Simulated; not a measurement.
Program: an electronic-structure code. Geometries: PBE0-D4/def2-TZVP. ΔE: electronic, gas phase. CBS: MP2 limit from def2 TZ/QZ plus the TZ coupled-cluster correction, frozen cores. This one scheme is used for every species. Functionals use def2-TZVPP. Each species was taken in one conformer, which may not be the lowest.

Reaction (silylene formation by 1,1-elimination): `C=C[SiH](S)Cl` → `C=CS` + `[SiH]Cl`

`C=C[SiH](S)Cl`:

Cartesian coordinates in Å:
```
C 0.155 0.056 1.652
C 0.691 -0.461 0.551
Si -0.132 -0.426 -1.106
S -1.789 0.902 -1.166
Cl 1.310 0.080 -2.487
H -0.815 0.544 1.637
H 0.660 0.009 2.613
H 1.667 -0.939 0.615
H -0.683 -1.738 -1.513
H -1.065 1.973 -0.795
```

`C=CS`:

Z-matrix (Å, degrees):
```
C
C 1 1.327
H 1 1.082 2 120.2
H 1 1.084 2 122.3 3 -180.0
S 2 1.751 1 123.6 3 179.8
H 2 1.084 1 120.9 3 -0.0
H 5 1.340 2 96.7 1 179.1
```

`[SiH]Cl`:

```xyz
3

Si   -0.654   -0.380   -0.330
Cl    1.056   -0.742    0.793
H    -0.402    1.122   -0.462
```

| level | ΔE (kJ/mol) | difference from CCSD(T)/CBS |
| --- | --- | --- |
| BLYP-D4 | 277.5 | -31.1 |
| r2SCANh-D4 | 321.5 | 12.9 |
| B2PLYP | 293.7 | -14.9 |
| PBE-QIDH | 323.2 | 14.6 |
| LC-ωPBE | 319.4 | 10.8 |
| MP2/def2-SVP | 311.8 | 3.2 |
| SCS-MP2/def2-TZVPP | 308.3 | -0.3 |
| CCSD/def2-TZVPP | 298.2 | -10.4 |
| MP2/def2-QZVPP | 327.8 | 19.2 |
| HF/CBS(def2) | 290.7 | -17.9 |
| CCSD(T)/CBS | 308.6 | 0 |

Largest T1 diagnostic among the species: 0.013.

At CCSD(T), def2-SVP lies −22.2 kJ/mol from the extrapolated value and def2-TZVPP −7.6 kJ/mol. From r2SCAN to r2SCAN0 (25 % exact exchange), in def2-TZVPP and without D4, ΔE moves by +6.6 kJ/mol.

CCSD(T)/CBS has its own doubt, a few kJ/mol and more with outer-core shells, so smaller differences from it don't rank the levels.

Wall-clock times of runs on species here (3 to 10 atoms): CCSD(T)/def2-SVP single point (3 runs), 0.5 to 1.8 s each; LC-wPBE/def2-TZVPP single point (3 runs), 0.7 to 2.2 s each; CCSD(T)/def2-TZVPP single point (3 runs), 2.2 to 43 s each; CCSD(T)/def2-QZVPP single point (2 runs), 16 s to 5.6 min each. They ran on 2 to 4 threads of AMD EPYC 9R45 or Intel Xeon Platinum 8488C (where recorded). Some hosts were shared, so the times are rough. The program was a development build.
